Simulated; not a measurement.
The gradient vanishes at this geometry of [B2Cl3]+ (point group C2v).

```xyz
5

Cl     2.5521    -0.5061    -0.1653
B      0.9805    -0.1951    -0.0639
B     -0.6888     0.1363     0.0447
Cl    -1.1138     1.7723     0.2654
Cl    -1.7299    -1.2076    -0.0809
```
Charge +1, spin multiplicity 1.

Question: Minimum or saddle, according to frozen-core MP2/def2-TZVP, restricted as run?

Answer: Minimum. Modes (cm⁻¹): 56, 178, 218, 410, 412, 501 (the lowest ones).
